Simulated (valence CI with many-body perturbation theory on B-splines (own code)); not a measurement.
**Lr⁸⁹⁺: what each term of the Hamiltonian does**

Computed by configuration interaction combined with many-body perturbation theory (CI+MBPT): four valence electrons over a frozen Dirac-Fock core [Ne], a basis of 11 s, 11 p, 9 d, 7 f, 5 g, 2 h, 1 i functions for each j, with the one-electron correlation potential Σ1 (screened to all orders), the two-electron term Σ2, the three-electron term Σ3, Breit, model QED; selected single and double excitations, second order for the rest (own B-spline code, finite nucleus).

The last digits are not significant, and no measured levels were compared; by estimate large intervals hold to a few tenths of a per cent, small ones and those within an open d or f shell to about a per cent.

Each rung adds one term. CI alone is the Dirac-Coulomb CI over the frozen core; QED comes last and gives the full result, which names the levels. Energies are above (3s^2 3p1/2^2) J=0 on the same rung, in × 10³ cm⁻¹.

Levels are named by their leading jj configuration (3d3/2^4 stands for four electrons in 3d with j = 3/2), which in mixed levels can hold well under half, so a name can repeat and another be missing. Letters in brackets count levels of one name in rising energy.

| Level | CI alone |
| --- | --- |
| (3s^2 3p1/2 3p3/2) J=1 | 15214 |
| (3s^2 3p1/2 3p3/2) J=2 | 15326 |
| (3s 3p1/2^2 3p3/2) J=2 | 17625 |
| (3s 3p1/2^2 3p3/2) J=1 | 17887 |
| (3s^2 3p1/2 3d3/2) J=2 | 17976 |
| (3s^2 3p1/2 3d3/2) J=1 | 18627 |
| (3s 3p1/2^2 3d3/2) J=1 | 20424 |
| (3s 3p1/2^2 3d3/2) J=2 | 20534 |
| (3s^2 3p1/2 3d5/2) J=2 | 21267 |
| (3s^2 3p1/2 3d5/2) J=3 | 21319 |
| (3s 3p1/2^2 3d5/2) J=3 | 23689 |
| (3s 3p1/2^2 3d5/2) J=2 | 23865 |
| (3s^2 3p3/2^2) J=2 | 30640 |
| (3s^2 3p3/2^2) J=0 | 30876 |
| (3s 3p1/2 3p3/2^2) J=2 [a] | 32675 |
| (3s 3p1/2 3p3/2^2) J=3 | 32948 |

(1) What do these energies become with core correlation, Breit and QED?

(2) How does the ionisation energy move along the ladder, and which term matters most?

Results:

(1) (3s^2 3p1/2 3p3/2) J=1 15049 (-164.28); (3s^2 3p1/2 3p3/2) J=2 15149 (-176.98); (3s 3p1/2^2 3p3/2) J=2 17450 (-175.35); (3s 3p1/2^2 3p3/2) J=1 17708 (-178.85); (3s^2 3p1/2 3d3/2) J=2 17753 (-223.59); (3s^2 3p1/2 3d3/2) J=1 18420 (-207.00); (3s 3p1/2^2 3d3/2) J=1 20217 (-207.53); (3s 3p1/2^2 3d3/2) J=2 20316 (-218.05); (3s^2 3p1/2 3d5/2) J=2 21005 (-261.44); (3s^2 3p1/2 3d5/2) J=3 21039 (-280.45); (3s 3p1/2^2 3d5/2) J=3 23414 (-274.92); (3s 3p1/2^2 3d5/2) J=2 23599 (-266.54); (3s^2 3p3/2^2) J=2 30311 (-329.14); (3s^2 3p3/2^2) J=0 30560 (-315.35); (3s 3p1/2 3p3/2^2) J=2 [a] 32344 (-331.28); (3s 3p1/2 3p3/2^2) J=3 32591 (-356.83).

(2) CI alone 15389, + Σ1 15390, + Σ2 15391, + Σ3 15390, + Breit 15353, + QED 15349 eV. The largest step is Breit, -38 eV. NIST lists 15300 ± 300 eV (theoretical).

Cost: the calculation behind this needed 2.9 min of wall time on one thread of Arm Neoverse V2. The host was shared with other jobs.
